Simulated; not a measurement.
Values are calculated unless marked as measured or tabulated.
The uranium ion U4+, configuration [Rn] 5f2 (the NIST ground configuration).

Level of theory: Dirac Kohn-Sham, relativistic LDA (MacDonald-Vosko exchange, VWN5 correlation), spin-unpolarised, spherical densities, finite nucleus; open shells fill j = l - 1/2 first; Fermi nuclear charge, rms radius 5.8571 fm (a radial shooting solver on a logarithmic mesh with Libxc functionals).

Energy parts (Ry):
| part | energy |
|---|---|
| total | -55961.7819 |
| kinetic | 68097.6364 |
| electron-nucleus | -143925.5324 |
| Hartree | 20655.6946 |
| exchange-correlation | -789.5805 |

Orbitals (lengths in bohr, moments of r in powers of bohr; r(90%) holds 90 % of the orbital's charge):
orbital  occ.  eigenvalue (Ry)  r(90%)  small-component weight
1s1/2       2        -8436.038  0.0254                1.26e-01
2s1/2       2        -1579.517  0.0899                2.98e-02
2p1/2       2        -1525.435  0.0778                2.99e-02
2p3/2       4        -1248.611  0.0913                2.54e-02
3s1/2       2        -401.1708   0.218                1.02e-02
3p1/2       2        -376.1420   0.210                1.02e-02
3p3/2       4        -312.2791   0.235                8.85e-03
3d3/2       4        -271.9566   0.210                8.75e-03
3d5/2       6        -258.9065   0.217                8.41e-03
4s1/2       2        -104.2778   0.460                3.72e-03
4p1/2       2        -92.91173   0.463                3.62e-03
4p3/2       4        -76.22933   0.514                3.09e-03
4d3/2       4        -57.91010   0.522                2.89e-03
4d5/2       6        -54.82140   0.537                2.76e-03
4f5/2       6        -30.63067   0.546                2.43e-03
4f7/2       8        -29.82215   0.554                2.38e-03
5s1/2       2        -25.38374   0.945                1.20e-03
5p1/2       2        -20.94102   0.990                1.11e-03
5p3/2       4        -16.95868    1.10                9.28e-04
5d3/2       4        -10.39953    1.26                7.38e-04
5d5/2       6         -9.80235    1.30                6.99e-04
5f5/2       2         -2.97024    2.06                3.38e-04
5f7/2       0         -2.89823    2.10                3.26e-04
6s1/2       2         -6.15296    2.05                3.06e-04
6p1/2       2         -4.81518    2.27                2.52e-04
6p3/2       4         -4.09055    2.54                2.03e-04
6d3/2       0         -2.45657    3.32                1.23e-04
6d5/2       0         -2.37942    3.41                1.16e-04
7s1/2       0         -2.23003    4.22                8.40e-05

The highest occupied level is 5f5/2 at -40.412 eV. The density falls to 0.001 e/bohr^3 at r = 3.44 bohr.

The run behind this took 0.22 s of wall time on one thread (processor not recorded).
